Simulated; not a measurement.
Reactions of Cl2HIn, SMILES `[Cl][InH][Cl]`.

Gas-phase electronic energies from the program, PBE0-D4/def2-TZVP geometries. CCSD(T)/CBS is the MP2 limit (def2-TZVPP, def2-QZVPP) plus CCSD(T) − MP2 in def2-TZVPP, frozen cores. This one scheme is used for every species. Functionals use def2-TZVPP. B3LYP here is the variant with VWN-RPA as its local correlation; programs differ in this. Elements past krypton have def2 core potentials. For Ge, I, In, Sn outer-core shells are correlated without core-valence functions, which leaves a few kJ/mol of doubt a bond. Scalar relativity is left out up to krypton. Each species was taken in one conformer, which may not be the lowest.

```csv
reaction,HF/CBS(def2) (kJ/mol),B3LYP-D4 (kJ/mol),CCSD(T)/CBS(def2) (kJ/mol)
`[Cl][InH][Cl]` + `[SiH3][SiH2][GeH3]` → `[Cl][InH][GeH3]` + `[SiH3][SiH2]Cl`,-6,-9,-7
`[Cl][InH][Cl]` + `BC(O)[SiH3]` → `[OH][InH][Cl]` + `BC([SiH3])Cl`,56,47,38
`[Cl][InH][Cl]` + `[CH3][SnH2][SiH2]Cl` → `[CH3][SnH2][SiH2][InH][Cl]` + Cl₂,372,315,324
`[Cl][InH][Cl]` + `CCCCCCl` → `C[CH2][In]([Cl])[Cl]` + `CCCCl`,-13,-27,-28
`[Cl][InH][Cl]` + ethanol → `CC[O][InH][Cl]` + HCl,110,82,78
`[Cl][InH][Cl]` + `F[Si](Cl)(Cl)I` → `[Cl][InH][I]` + `F[Si](Cl)(Cl)Cl`,-56,-46,-49
`[Cl][InH][Cl]` + `OBOCO` → `[OH][In]([Cl])[Cl]` + `BOCO`,129,122,113
`[Cl][InH][Cl]` + `SBCl` → `[Cl][InH2]` + `SB(Cl)Cl`,64,42,47
`[Cl][InH][Cl]` + `C[O][SnH2][NH2]` → `[NH2][In]([Cl])[Cl]` + `C[O][SnH3]`,1,0,-2
`[Cl][InH][Cl]` + `CO[SiH](F)S[SiH2]F` → `[F][InH][Cl]` + `CO[SiH](F)S[SiH2]Cl`,112,92,94
```

Largest T1 diagnostic: 0.015, for `[OH][InH][Cl]`.

Wall times of runs on species here (2 to 17 atoms): PBE0-D4/def2-TZVPP single point (31 runs), 0.2 to 12 s each on 2 to 4 threads, plus one NVIDIA H100 GPU for 4 of the runs; PBE0-D4/def2-TZVP vibrational analysis (26 runs), 1.5 s to 4.4 min each on 2 to 4 threads, plus one NVIDIA H100 GPU for 2 of the runs. They ran on various AMD EPYC, Arm Neoverse and Intel Xeon processors (where recorded). Some hosts and some GPUs were shared, so the times are rough. The program was a development build.
